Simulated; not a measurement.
All-electron atom: Lv in [Rn] 5f14 6d10 7s2 7p4 (a chosen configuration; the ground configuration is not known). Method: Dirac Kohn-Sham, BLYP, spin-unpolarised, spherical densities, finite nucleus; open shells fill j = l - 1/2 first; Fermi nuclear charge, rms radius 6.12 fm (estimated from 0.836 A^(1/3) + 0.57 fm); computed with a radial shooting solver on a logarithmic mesh with Libxc functionals.

Unscreened Slater integrals over Kohn-Sham orbitals (eV). Large and small components are both included.

\begin{tabular}{lr}
integral & value \\ \hline
F0(7p3/2,7p3/2) & 7.0889 \\
F2(7p3/2,7p3/2) & 3.7450 \\
F0(7p3/2,7p1/2) & 8.2086 \\
G2(7p3/2,7p1/2) & 3.3801 \\
F0(7p3/2,7s1/2) & 8.5668 \\
G1(7p3/2,7s1/2) & 3.2196 \\
F0(7p3/2,6d5/2) & 8.9237 \\
F2(7p3/2,6d5/2) & 2.6807 \\
G1(7p3/2,6d5/2) & 1.0018 \\
G3(7p3/2,6d5/2) & 0.82593 \\
F0(7p1/2,7p1/2) & 10.344 \\
F0(7p1/2,7s1/2) & 11.198 \\
G1(7p1/2,7s1/2) & 7.4677 \\
F0(7p1/2,6d5/2) & 12.206 \\
G3(7p1/2,6d5/2) & 2.7779 \\
F0(7s1/2,7s1/2) & 12.350 \\
F0(7s1/2,6d5/2) & 13.877 \\
G2(7s1/2,6d5/2) & 4.8855 \\
F0(6d5/2,6d5/2) & 16.818 \\
F2(6d5/2,6d5/2) & 9.0114 \\
F4(6d5/2,6d5/2) & 6.0922 \\
\end{tabular}

The run behind this took 3.9 s on one thread (processor not recorded).
